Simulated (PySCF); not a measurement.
Exercise with solution: refractive index and permittivity of the vapour

Rh(Cp)(CO)2 (C₇H₅O₂Rh), SMILES [O+]#[C-]->[Rh+]<-[C-]#[O+].c1cc[cH-]c1 (of its parts, which are bonded in the computed structure), neutral, multiplicity 1.

The structure is a stationary point at B3LYP-D3(BJ)/def2-SVP. The multiplicity is an assumed one; other spin states were not compared. The isomer is the one that the SMILES or the coordinates give; other isomers of the formula were not compared. The def2 effective core potentials stand for the cores of Rh; spin–orbit coupling is left out.

PBE/def2-SVP run with PySCF gives a mean static polarisability of 107.5 bohr³ and a dipole moment of 2.67 D. Take an ideal gas at 298.15 K and 1 bar, whether or not the substance is that volatile.

**Question.** Work out n − 1 in the optical limit and the static ε − 1.

**Answer.** 
Polarisability volume α' = 107.5 × 0.148185 = 15.93 Å³. Number density N = p/kT = 2.43e-5 Å⁻³.
Dilute limit of Lorentz–Lorenz: n − 1 = 2π N α' = 0.0024.
Orientation term of Debye: μ²/(3kT) = 8.098 Å³ × μ²(D²) = 57.73 Å³.
ε − 1 = 4π N (α' + μ²/3kT) = 0.022. Orientation of the dipole supplies 78 % of the static response; it can't follow optical fields. Vibrational polarisation and dispersion are left out.
